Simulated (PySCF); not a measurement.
**Calculated NMR parameters of C#Cc1cpcc2ccccc12**

| Item | Value |
| --- | --- |
| Formula | C11H7P |
| SMILES | C#Cc1cpcc2ccccc12 |
| Point group of the computed structure | Cs |
| Carbon signals | 11 |
| Proton signals | 7 |

Structure with atom numbers: `[CH:1]#[C:2][c:3]1[cH:4][p:5][cH:6][c:7]2[cH:8][cH:9][cH:10][cH:11][c:12]12`. Each H is labelled by its parent atom.

Level of theory: PBE0/pcSseg-1 with gauge-including orbitals, geometry from GFN2-xTB, in PySCF (non-relativistic, isolated molecule, single conformer).

Chemical shifts δ = σref − σ; TMS for $^{1}$H, $^{13}$C; H3PO4 for $^{31}$P, all at this level.

| carbon | δC, type | δH (multiplicity) | HMBC from (2–3 bonds) | span of the C tensor (ppm) |
| --- | --- | --- | --- | --- |
| C1 | 94.5, CH | 3.41 (s) | – | 162 |
| C2 | 88.3, C | – | H(C4), H(C1) | 309 |
| C3 | 131.3, C | – | H(C4), H(C11), H(C1) | 202 |
| C4 | 161.2, CH | 9.40 (m) | H(C6) | 292 |
| C6 | 172.5, CH | 9.89 (m) | H(C4), H(C8) | 317 |
| C7 | 139.0, C | – | H(C6), H(C11), H(C8), H(C9) | 223 |
| C8 | 134.9, CH | 8.12 (m) | H(C6), H(C10), H(C9) | 196 |
| C9 | 133.5, CH | 8.00 (m) | H(C11), H(C8), H(C10) | 233 |
| C10 | 134.0, CH | 8.04 (m) | H(C11), H(C8), H(C9) | 234 |
| C11 | 135.3, CH | 9.15 (d) | H(C10), H(C9) | 220 |
| C12 | 137.0, C | – | H(C6), H(C4), H(C11), H(C8), H(C10) | 225 |

Other nuclei:
```tsv
atoms	nucleus	environment	δ (ppm)	σ (ppm)
P5	$^{31}$P	phosphorus bonded to 2 C, in a 6-membered ring	209.6	108.8
```

δC 172.5, 161.2, 135.3, 134.9, 134.0, 133.5: aromatic CH. δC 139.0, 137.0: ring-fusion aromatic carbon. δC 94.5: terminal alkyne carbon; the triple bond shields along its axis, which puts it between sp3 and sp2 carbons. δC 88.3: alkyne carbon; the triple bond shields along its axis, which puts it between sp3 and sp2 carbons. δH 9.89, 9.40, 9.15, 8.12, 8.04, 8.00: hydrogen on an aromatic CH; the ring current deshields protons in the ring plane.

Splittings by $^{31}$P in the carbon and heteronuclear signals aren't shown, as no couplings were computed. Shifts are as computed. Against solution values, carbons near 30 ppm lie about +3 ppm off and those near 130 ppm about +5 ppm. Of 1211 compounds with measured shifts, 218 miss one by over three times the rms of a fit or turn the order of signals round; such compounds aren't used in these exercises. Experimental scales use liquid or dissolved standards, which lie at an offset from isolated H3PO4. Multiplicities follow the n + 1 count of equivalent neighbours, as no J values were calculated; m marks all less simple cases, F and P coupling included.

Time and hardware: the PBE0/pcSseg-1 NMR shielding run behind this (19 atoms in its input) took 62 s (wall time) on one thread of Arm Neoverse V1, with a peak memory of 1.1 GiB. The host was shared with other jobs, which can slow a run.
